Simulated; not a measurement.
Starting geometry of a relaxation: C2H4N (intended: SMILES [CH2]N=C), positions of C1 and N2 exchanged.

```xyz
7

C      0.0175     0.5343    -0.1263
N      1.1409    -0.0711    -0.2916
C     -1.1397     0.1378     0.2785
H      1.2341    -1.1480    -0.4253
H      2.0283     0.5309    -0.3789
H     -1.9903     0.7544     0.0435
H     -1.2908    -0.7382     0.9002
```
Charge 0, spin multiplicity 2.

Where does a relaxation with CAM-B3LYP/def2-TZVP, unrestricted take it?

After 16 energy evaluations the energy has fallen by 36.06 kJ/mol and it keeps the bonding that the shown geometry already has, which is not the intended one. The end point (C1): minimum.

Final geometry:
```xyz
7

C      0.0021     0.4869    -0.1969
N      1.2086    -0.1159    -0.2057
C     -1.1747     0.1609     0.2862
H      1.2854    -1.0455    -0.5892
H      2.0297     0.4543    -0.3126
H     -2.0645     0.7132     0.0184
H     -1.2866    -0.6538     0.9999
```

Another start of this set ends 50.2 kJ/mol lower at this level (the intended structure, SMILES [CH2]N=C; C2v). At the end point <S²> = 0.75. Bonds are judged by distance (1.2 times the sum of covalent radii, 1.32 for bridging hydrogen, 1.5 where pieces are held stiffly; atoms across a flat four-ring of two O, N, S or halogen bridges, and doubly bridged s-block atoms, are not joined).
